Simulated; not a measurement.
PBE against FCI for [SiH3]+, multiplicity 1. Each level is taken at its own relaxed geometries (where no basis is named, cc-pVDZ; correlated levels with the program's default frozen cores; DFT functionals carry a dispersion term only where D3 is named).

The structure compared is the lowest at FCI among those that both levels reach and that pass the checks made (modes over 15 cm⁻¹, clear bonding, no singlet with degenerate open orbitals and, where defined, T1 under 0.022 for singlets or 0.03 for open shells and <S²> within 0.1 of the pure value). Its geometry at FCI:

```xyz
4

Si     0.0000     0.0000     0.0000
H      1.4768     0.0000     0.0000
H     -0.7384     1.2790     0.0000
H     -0.7384    -1.2790     0.0000
```
Charge +1, spin multiplicity 1.

```
quantity                                  HF         PBE  r2SCAN    MP2  CCSD(T)    FCI
-------------------------------------  -----  ----------  ------  -----  -------  -----
mean Si–H bond (Å)                     1.466  (withheld)   1.482  1.471    1.476  1.477
highest mode (cm⁻¹)                     2466  (withheld)    2338   2416     2366   2363
harmonic zero-point energy (kcal/mol)  14.65  (withheld)   13.74  14.23    13.91  13.89
```

**Question.** Estimate the withheld PBE values from the levels shown.

**Answer.** 
- mean Si–H bond (Å), PBE: 1.497
- highest mode (cm⁻¹), PBE: 2266
- harmonic zero-point energy (kcal/mol), PBE: 13.28

PBE − FCI: mean Si–H bond (Å) +0.020; highest mode (cm⁻¹) -97; harmonic zero-point energy (kcal/mol) -0.61.

The ab initio and DFT runs are restricted. FCI started from a stationary point reached with frozen-core CCSD(T)/cc-pVDZ. Only some starts were tried; other isomers or loose complexes may lie lower. Modes are matched by rank, not by symmetry. 

Full CI is exact within this basis and frozen core, and small bases are far from the limit. Differences are taken before rounding.
FCI: Full CI is exact only within this basis and frozen core, and gives the lowest state of the symmetry of its starting determinant.
Bonds are judged by distance (1.2 times the sum of covalent radii, 1.32 for bridging hydrogen, 1.5 where pieces are held stiffly; atoms across a flat four-ring of two O, N, S or halogen bridges, and doubly bridged s-block atoms, are not joined).
